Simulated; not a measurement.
Values are calculated unless marked as measured or tabulated.
All-electron atom: Ra29+ in [Kr] 4d10 4f13 (the NIST ground configuration).

Code: a radial shooting solver on a logarithmic mesh with Libxc functionals. Model: Dirac Kohn-Sham, PBE, spin-unpolarised, spherical densities, finite nucleus; open shells fill j = l - 1/2 first; Fermi nuclear charge, rms radius 5.7211 fm.

Energy parts (eV):
part                       energy
total                  -670885.53
kinetic                 804081.76
electron-nucleus      -1665117.18
Hartree                 201295.57
exchange-correlation    -11145.67

Orbitals (lengths in bohr, moments of r in powers of bohr; r(max) is where P^2 peaks):
| orbital | occ. | eigenvalue (eV) | r(max) |
|---|---|---|---|
| 1s1/2 | 2 | -104762.8 | 0.008784 |
| 2s1/2 | 2 | -19922.94 | 0.05189 |
| 2p1/2 | 2 | -19231.59 | 0.03742 |
| 2p3/2 | 4 | -16153.56 | 0.04584 |
| 3s1/2 | 2 | -5555.267 | 0.1461 |
| 3p1/2 | 2 | -5238.535 | 0.1355 |
| 3p3/2 | 4 | -4535.421 | 0.1523 |
| 3d3/2 | 4 | -4021.453 | 0.1175 |
| 3d5/2 | 6 | -3875.240 | 0.1220 |
| 4s1/2 | 2 | -1953.053 | 0.3246 |
| 4p1/2 | 2 | -1811.119 | 0.3207 |
| 4p3/2 | 4 | -1626.293 | 0.3528 |
| 4d3/2 | 4 | -1396.258 | 0.3405 |
| 4d5/2 | 6 | -1361.020 | 0.3497 |
| 4f5/2 | 6 | -1060.616 | 0.2977 |
| 4f7/2 | 7 | -1051.357 | 0.3016 |

The highest occupied level is 4f7/2 at -1051.4 eV. The density falls to 0.001 e/bohr^3 at r = 1.19 bohr. For comparison, the ionisation energy in NIST's Atomic Spectra Database is 1040 eV (theoretical). In exact Kohn-Sham theory the highest level is minus the ionisation energy, but local and semilocal functionals leave it too shallow, through self-interaction and a potential that decays too fast; potentials with the right tail come closer. Summed over all electrons, <r^2> = 5.262 bohr^2, which gives a Langevin (diamagnetic) susceptibility term of -4.17 x 10^-6 cm^3/mol.

Beside tabulated values, note that spin-unpolarised runs miss the spin-polarisation part of the exchange energy of open shells.

Time and hardware: the run behind this took 0.17 s of wall time on one thread (processor not recorded).
